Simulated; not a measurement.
Reactions of C₃H₁₀AlN (`NCC[CH2][AlH2]`).

Calculated with an electronic-structure code (gas phase, PBE0-D4/def2-TZVP geometries, no zero-point term in ΔE). CBS: MP2 limit from def2 TZ/QZ plus the TZ coupled-cluster correction, frozen cores. This one scheme is used for every species. DFT in def2-TZVPP. One conformer a species, not always the lowest. Close contacts that the SMILES don't draw, and that count in the energies: Al···S 2.49 Å in `CSC[CH2][AlH2]`.

| reaction | PBE-D4 (kJ/mol) | B2PLYP (kJ/mol) | CCSD/CBS(def2) (kJ/mol) | CCSD(T)/CBS(def2) (kJ/mol) |
| --- | --- | --- | --- | --- |
| `NCC[CH2][AlH2]` + `PS` → `NCSP` + `C[CH2][AlH2]` | -8 | -8 | -1 | -3 |
| `NCC[CH2][AlH2]` + H₂S → `NCCS` + `[CH3][AlH2]` | -7 | -14 | -10 | -10 |
| `NCC[CH2][AlH2]` + `NC(O)=S` → `NC(=S)[O][AlH2]` + `CCCN` | -107 | -130 | -128 | -125 |
| `NCC[CH2][AlH2]` + CH₃SH → `CSC[CH2][AlH2]` + CH₃NH₂ | -42 | -35 | -35 | -39 |
| `NCC[CH2][AlH2]` + `FB[SiH3]` → `F[B]([AlH2])[SiH3]` + `CCCN` | 21 | 25 | 24 | 26 |
| `NCC[CH2][AlH2]` + `N[SiH3]` → `NCC[SiH2]N` + `[CH3][AlH2]` | -45 | -52 | -52 | -51 |
| `NCC[CH2][AlH2]` + `CCNC` → `CC[N](C)[AlH2]` + `CCCN` | -99 | -110 | -108 | -108 |
| `NCC[CH2][AlH2]` + `[CH3][AlH][OH]` → `[CH3][Al]([OH])[AlH2]` + `CCCN` | -17 | -13 | -15 | -13 |
| `NCC[CH2][AlH2]` + `CCN` → `CC[NH][AlH2]` + `CCCN` | -105 | -122 | -117 | -116 |
| `NCC[CH2][AlH2]` + CH₃OH → `CO[CH2][AlH2]` + `CCN` | 45 | 36 | 44 | 46 |

Largest T1 diagnostic: 0.017, for `NC(=S)[O][AlH2]`.

Wall times of runs on species here (3 to 15 atoms): PBE-D4/def2-TZVPP single point (25 runs), 0.2 to 3.9 s each; PBE0-D4/def2-TZVP vibrational analysis (21 runs), 2.9 s to 3.7 min each. They ran on 2 to 4 threads of various AMD EPYC, Arm Neoverse and Intel Xeon processors (where recorded). Some hosts were shared with other jobs. The program was a development build.
